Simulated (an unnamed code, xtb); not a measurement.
Final energies of CH7NSi (drawn as C[SiH2]N), multiplicity 1 in kcal/mol relative to the start "every atom displaced at random, sigma 0.10 A", each level at its own relaxed geometry (xtb for GFN2-xTB, else the unnamed code in def2-TZVP; correlated levels with the program's default frozen cores; the unnamed code runs restricted). An optimiser finds the nearest stationary point, so a lower structure may exist.

MP2 started from a stationary point reached with PBE0/def2-TZVP, and so inherits that basin.

The structure taken as zero, at frozen-core MP2/def2-TZVP:

```xyz
10

C      1.3276     0.4567     0.1107
Si    -0.1594    -0.6356    -0.1720
N     -1.5959     0.3205    -0.0624
H      2.2511    -0.1225     0.0468
H      1.3695     1.2588    -0.6272
H      1.2923     0.9107     1.1038
H     -0.0859    -1.7629     0.7961
H     -0.1586    -1.2246    -1.5302
H     -2.4556    -0.0422    -0.4475
H     -1.7850     0.8410     0.7820
```
Charge 0, spin multiplicity 1.

| start | ends at MP2 as | GFN2-xTB | PBE | PBE0 | MP2 |
|---|---|---|---|---|---|
| positions of Si2 and N3 exchanged | C[NH2+][SiH2-] (C1) | 60.2 | 49.2 | 51.6 | 55.7 |
| positions of C1 and Si2 exchanged | NC[SiH3] (C1) | 22.3 | 32.1 | 33.1 | 35.6 |
| every atom displaced at random, sigma 0.10 A | same bonds (C1) | 0.0 | 0.0 | 0.0 | 0.0 |
